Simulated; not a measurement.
Consider the redistribution: `[CH3][In]([F])[SH]` + `[CH3][Cd][F]` → `[F][In]([F])[SH]` + dimethylcadmium.

Program: an electronic-structure code. Geometries: PBE0-D4/def2-TZVP. ΔE: electronic, gas phase. CBS: MP2 limit from def2 TZ/QZ plus the TZ coupled-cluster correction, frozen cores. DFT in def2-TZVPP. def2 core potentials past Kr. For Cd, In outer-core shells are correlated without core-valence functions, which leaves a few kJ/mol of doubt a bond. One conformer a species, not always the lowest.

Task: Is it downhill or uphill in electronic energy at CCSD(T)/CBS, and by how much? (Best estimate.)

Result: The calculation gave: Uphill: ΔE = +29.8 kJ/mol.

Task: What do these levels give: LDA (SPW92), BLYP-D4, BHLYP-D4, ωB97X-V, PBE-QIDH, BHLYP, LC-ωPBE, CCSD/def2-SVP, CCSD/def2-TZVPP, CCSD(T)/def2-TZVPP, HF/def2-QZVPP, CCSD/CBS(def2)? (Best estimate.)

Result: The calculation gave: LDA (SPW92) 31.8, BLYP-D4 31.8, BHLYP-D4 32.4, ωB97X-V 30.4, PBE-QIDH 27.6, BHLYP 32.5, LC-ωPBE 30.1, CCSD/def2-SVP 20.5, CCSD/def2-TZVPP 28.0, CCSD(T)/def2-TZVPP 25.5, HF/def2-QZVPP 33.0, CCSD/CBS(def2) 32.3 kJ/mol.

Largest T1 diagnostic among the species: 0.016.

In def2-TZVPP, CCSD(T) changes the Hartree–Fock value by −6.1 kJ/mol (the triples alone add −2.5 kJ/mol) and MP2 changes it by −8.9 kJ/mol. At CCSD(T), def2-SVP lies −10.5 kJ/mol from the extrapolated value and def2-TZVPP −4.3 kJ/mol. Leaving LDA and LC-ωPBE aside and taking each functional with its dispersion term where it has one, the values spread over 4.8 kJ/mol, from PBE-QIDH to BHLYP-D4.

Wall-clock times of runs on species here (5 to 9 atoms): LC-wPBE/def2-TZVPP single point (3 runs), 1.1 to 1.9 s each on 4 threads; BHLYP-D4/def2-TZVPP single point (4 runs), 1.3 to 2.3 s each on 2 to 4 threads; MP2/def2-QZVPP single point (4 runs), 4.8 to 12 s each on 2 to 4 threads; CCSD(T)/def2-TZVPP single point (4 runs), 31 to 86 s each on 2 to 4 threads. They ran on Arm Neoverse V1 or Arm Neoverse V2 (where recorded). Some hosts were shared, and the program was a development build.
